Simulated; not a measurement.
The numbers below are computed, except where a source is named.
Spin polarisation of the 5f10 shell in the californium ion Cf2+. Start: [Rn] 5f(up 5, down 5); electrons of 5f are moved from spin down to spin up, other shells keep equal spins. Code: a radial shooting solver on a logarithmic mesh with Libxc functionals. Model: non-relativistic Kohn-Sham, r2SCAN, spin-polarised, spherical densities, point nucleus; meta-GGA in the generalised Kohn-Sham scheme.

\begin{tabular}{lrrrr}
moment (Bohr magnetons) & E - E(0) (eV) & e(5f up) (eV) & e(5f down) (eV) & 6p down minus up (eV) \\ \hline
0 & 0.000 & -24.842 & -24.842 & 0.000 \\
1 & -0.209 & -25.248 & -24.413 & 0.327 \\
2 & -0.835 & -25.632 & -23.961 & 0.655 \\
3 & -1.880 & -25.993 & -23.485 & 0.984 \\
4 & -3.343 & -26.331 & -22.985 & 1.316 \\
\end{tabular}

At moment 4 the spin-polarisation energy is -3.343 eV and the 5f exchange splitting 3.346 eV, that is 0.836 eV per Bohr magneton; E = -I m^2/4 would give I = 0.836 eV.

Run times: 5 timed runs behind this needed 0.25 s of wall time each, on one thread (processor not recorded).
